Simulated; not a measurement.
Results of a calculation; reference values are marked as such.
The protactinium ion Pa+, 90 electrons, occupied as [Rn] 5f2 6d1 7d1 (not the ground configuration). Code: a radial shooting solver on a logarithmic mesh with Libxc functionals. Model: scalar-relativistic Kohn-Sham, r2SCAN, spin-polarised, spherical densities, finite nucleus; open shells are filled with parallel spins first (spin-orbit coupling, left out, can overturn this in heavy ions); meta-GGA in the generalised Kohn-Sham scheme; Fermi nuclear charge, rms radius 5.6995 fm.

Unscreened Slater integrals over Kohn-Sham orbitals (eV). They are taken over the spin-up orbitals.

\begin{tabular}{lr}
integral & value \\ \hline
F0(7d,7d) & 3.1345 \\
F2(7d,7d) & 1.7451 \\
F4(7d,7d) & 1.2016 \\
F0(7d,6d) & 3.9416 \\
F2(7d,6d) & 0.92540 \\
F4(7d,6d) & 0.41528 \\
G0(7d,6d) & 0.21985 \\
G2(7d,6d) & 0.28577 \\
G4(7d,6d) & 0.23443 \\
F0(7d,5f) & 4.1266 \\
F2(7d,5f) & 0.53817 \\
F4(7d,5f) & 0.23275 \\
G1(7d,5f) & 0.19851 \\
G3(7d,5f) & 0.17238 \\
G5(7d,5f) & 0.13596 \\
F0(7d,6p) & 4.0885 \\
F2(7d,6p) & 0.65882 \\
G1(7d,6p) & 0.42190 \\
G3(7d,6p) & 0.28470 \\
F0(6d,6d) & 8.7345 \\
F2(6d,6d) & 4.6260 \\
F4(6d,6d) & 3.0811 \\
F0(6d,5f) & 10.530 \\
F2(6d,5f) & 3.8751 \\
F4(6d,5f) & 2.1829 \\
G1(6d,5f) & 2.7715 \\
G3(6d,5f) & 1.9793 \\
G5(6d,5f) & 1.4648 \\
F0(6d,6p) & 10.218 \\
F2(6d,6p) & 4.8074 \\
G1(6d,6p) & 5.1448 \\
G3(6d,6p) & 3.2373 \\
F0(5f,5f) & 16.149 \\
F2(5f,5f) & 7.8279 \\
F4(5f,5f) & 5.0276 \\
F6(5f,5f) & 3.6592 \\
F0(5f,6p) & 14.217 \\
F2(5f,6p) & 6.6814 \\
G2(5f,6p) & 5.0133 \\
G4(5f,6p) & 3.5995 \\
F0(6p,6p) & 13.230 \\
F2(6p,6p) & 7.2470 \\
\end{tabular}

Derived for the open shells (J is the average intra-shell exchange parameter used in DFT+U). 5f: F4/F2 = 0.642, F6/F2 = 0.467, J = (286 F2 + 195 F4 + 250 F6)/6435 = 0.6424 eV. 6d: Racah B = F2/49 - 5 F4/441 = 0.05947 eV, C = 35 F4/441 = 0.2445 eV, C/B = 4.11, F4/F2 = 0.666, J = (F2 + F4)/14 = 0.5505 eV. 7d: Racah B = F2/49 - 5 F4/441 = 0.02199 eV, C = 35 F4/441 = 0.09537 eV, C/B = 4.34, F4/F2 = 0.689, J = (F2 + F4)/14 = 0.2105 eV.

Cost: the calculation behind this took 0.51 s on one thread (processor not recorded).
